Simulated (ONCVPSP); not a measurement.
## PBE ONCV dataset for Sb, fully relativistic all-electron reference.

```json
{
 "Element": "antimony",
 "Generator": "ONCVPSP 4.0.1",
 "Type": "optimised norm-conserving Vanderbilt (ONCV)",
 "Functional": "PBE",
 "Relativity": "fully relativistic",
 "Frozen core": "[Kr]",
 "Valence charge": "15",
 "Reference configuration": "4d10 5s2 5p3",
 "Partial waves": "5s: rc 1.55 bohr, ncon 4, nbas 8, qcut 3.8 1/bohr, 3 projectors, debl 2.1 Ha; 5p: rc 2.10 bohr, ncon 3, nbas 6, qcut 4.4 1/bohr, 2 projectors, debl 1 Ha; 4d: rc 1.45 bohr, ncon 3, nbas 8, qcut 12.4 1/bohr, 1 projector",
 "Local potential": "polynomial inside 1.00 bohr (lpopt 5, dvloc0 0 Ha)",
 "Core correction": "Teter function, fcfact 2.75, rcfact 1.35"
}
```

Open shells are filled in proportion to 2j + 1.

All-electron outer shells of the reference configuration (PBE, scalar-relativistic, ld1.x):

| shell | level (eV) | outermost node (bohr) | outermost maximum (bohr) |
| --- | --- | --- | --- |
| 4s | -148.83 | 0.39 | 0.73 |
| 4p | -101.79 | 0.39 | 0.76 |
| 4d | -33.51 | 0.38 | 0.84 |
| 5s | -12.83 | 0.95 | 1.90 |
| 5p | -4.83 | 1.04 | 2.35 |

Does this generation succeed?

No. ONCVPSP 4.0.1 stopped with "optimize: ERROR ps0norm > uunorm, code will stop": the continuity conditions at rc already need more norm inside rc than the all-electron wave has, so norm conservation cannot be met. It happened in the s channel.

The ONCVPSP run behind this lasted 0.34 s of wall time on one thread (processor not recorded).
